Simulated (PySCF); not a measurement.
Order these species by their calculated properties.

Species are written as SMILES; each is one conformer at its optimised geometry, gas phase, non-relativistic unless stated. Electronic properties by PySCF.

Dipoles, sizes and rotational constants follow the conformer. The torsions of the flexible species, by atom-mapped SMILES:
- `[CH3:1][C:2](=[O:3])[SiH2:4][F:5]`: C1–C2–Si4–F5 0°
- `[CH3:1]/[CH:2]=[C:3](/[C:4]#[N:5])[O:6][SiH2:7][CH:8]=[O:9]`: C2–C3–O6–Si7 -176°, C3–O6–Si7–C8 180°, O6–Si7–C8–O9 177°
- `[CH2:1]=[CH:2][Si@@H:3]([Cl:4])[SiH2:5][Cl:6]`: C1–C2–Si3–Cl4 -134°, C2–Si3–Si5–Cl6 69°
- `[CH2:1]=[CH:2][Si@@H:3]([CH2:4][C:5]#[N:6])[SiH2:7][NH2:8]`: C1–C2–Si3–C4 150°, C2–Si3–C4–C5 179°, C2–Si3–Si7–N8 -123°, H–N8–Si7–Si3 -47°, H–N8–Si7–Si3 174°
- `[O:1]=[CH:2][C:3]#[C:4][C:5]#[C:6][SiH2:7][OH:8]`: H–O8–Si7–C6 56°
- `[CH:1]#[C:2][c:3]1[n:4][cH:5][n:6]([C:7]=[O:8])[n:9]1`: C5–N6–C7–O8 2°
- `[N:1]#[C:2]/[C:3]([SiH3:4])=[C:5](/[CH2:6][SiH3:7])[SiH2:8][F:9]`: C3–C5–C6–Si7 96°, C3–C5–Si8–F9 179°
- `[CH:1]#[C:2][C:3]#[C:4][Si@H:5]([SiH2:6][NH2:7])[N:8]([CH3:9])[CH3:10]`: C4–Si5–Si6–N7 51°, C4–Si5–N8–C9 161°, H–N7–Si6–Si5 174°, H–N7–Si6–Si5 -47°
- `[CH3:1][SiH2:2]/[CH:3]=[C:4](\[C:5]#[N:6])[O:7][CH:8]=[O:9]`: C1–Si2–C3–C4 63°, C3–C4–O7–C8 167°, C4–O7–C8–O9 -2°
- `[CH3:1][C:2]([CH3:3])([NH2:4])[CH:5][SiH3:6]`: C1–C2–C5–Si6 -100°, H–N4–C2–C1 -174°, H–N4–C2–C1 -54°

The conformers of `ClC1=C[SiH2][SiH2]CC1` aren't listed.

(1) Rank by electronic spatial extent ⟨r²⟩ about the centre of nuclear charge, highest first (CAM-B3LYP/def2-SVPD at GFN2-xTB geometries).
A. `C=C[Si@@H](Cl)[SiH2]Cl`
B. `CC(=O)[SiH2]F`
C. `C=C[Si@@H](CC#N)[SiH2]N`
D. `O=CC#CC#C[SiH2]O`
E. `C(/C(O[SiH2]C=O)=C/C)#N`

(2) Rank by lowest triplet excitation (Tamm–Dancoff), highest first (TDA CAM-B3LYP/def2-SVPD at GFN2-xTB geometries).
A. `O=CC#CC#C[SiH2]O`
B. `C/C=C(/C#N)O[SiH2]C=O`
C. `O=C([SiH2]F)C`
D. `[SiH2]([Si@H](Cl)C=C)Cl`
E. `ClC1=C[SiH2][SiH2]CC1`

(3) By how much do the two ends of that ranking differ?

(4) Rank by smallest rotational constant, highest first (GFN2-xTB).
A. `CC(C)(N)[CH][SiH3]` [radical]
B. `C(#N)/C(OC=O)=C\[SiH2]C`
C. `C#Cc1ncn([C]=O)n1` [radical]
D. `C#CC#C[Si@H]([SiH2]N)N(C)C`
E. `C/C=C(/C#N)O[SiH2]C=O`
F. `CC(=O)[SiH2]F`
G. `N#C/C(=C(\[SiH2]F)C[SiH3])[SiH3]`

(5) Give the two extremes of that set in cm⁻¹.

(6) Rank by dipole moment, lowest first (CAM-B3LYP/def2-SVPD at GFN2-xTB geometries).
A. `C=C[Si@@H](Cl)[SiH2]Cl`
B. `C/C=C(/C#N)O[SiH2]C=O`
C. `O=CC#CC#C[SiH2]O`
D. `CC(=O)[SiH2]F`
E. `C=C[Si@@H](CC#N)[SiH2]N`

(7) Rank by HOMO energy, highest first (CAM-B3LYP/def2-SVPD at GFN2-xTB geometries).
A. `CC(=O)[SiH2]F`
B. `C=C[Si@@H](Cl)[SiH2]Cl`
C. `C=C[Si@@H](CC#N)[SiH2]N`
D. `O=CC#CC#C[SiH2]O`

(8) Rank by lowest singlet excitation, highest first (TDDFT CAM-B3LYP/def2-SVPD at GFN2-xTB geometries).
A. `C/C=C(/C#N)O[SiH2]C=O`
B. `C=C[Si@@H](CC#N)[SiH2]N`
C. `C=C[Si@@H](Cl)[SiH2]Cl`
D. `C([SiH2]O)#CC#CC=O`

Answers

(1) D (2462 bohr²), E (1826 bohr²), C (1681 bohr²), A (1608 bohr²), B (573 bohr²).

(2) D (4.33 eV), E (3.96 eV), A (3.09 eV), C (2.89 eV), B (2.53 eV).

(3) By 1.80 eV, between `C=C[Si@@H](Cl)[SiH2]Cl` and `C/C=C(/C#N)O[SiH2]C=O`.

(4) F (2.068 GHz), A (1.670 GHz), C (0.844 GHz), B (0.683 GHz), E (0.583 GHz), G (0.500 GHz), D (0.401 GHz).

(5) `C#CC#C[Si@H]([SiH2]N)N(C)C`: 0.0134 cm⁻¹; `CC(=O)[SiH2]F`: 0.0690 cm⁻¹.

(6) A (0.94 D), D (1.23 D), C (2.59 D), E (3.48 D), B (4.08 D).

(7) A (-8.63 eV), C (-8.76 eV), D (-9.27 eV), B (-9.38 eV).

(8) C (6.06 eV), B (5.74 eV), D (3.64 eV), A (3.21 eV).

Run times: 11 timed runs behind this (inputs of 10 to 22 atoms) took 29 s to 2.6 min of wall time each (median 89 s), on one thread of various Arm Neoverse and Intel Xeon processors. Among them: TDDFT CAM-B3LYP/def2-SVPD (6 runs, 10 to 18 atoms), 29 s to 2.6 min each; TDDFT B3LYP/def2-SVPD (16 atoms), 1.8 min. Each time covers all that its run computed. The hosts were shared, so the times are rough.
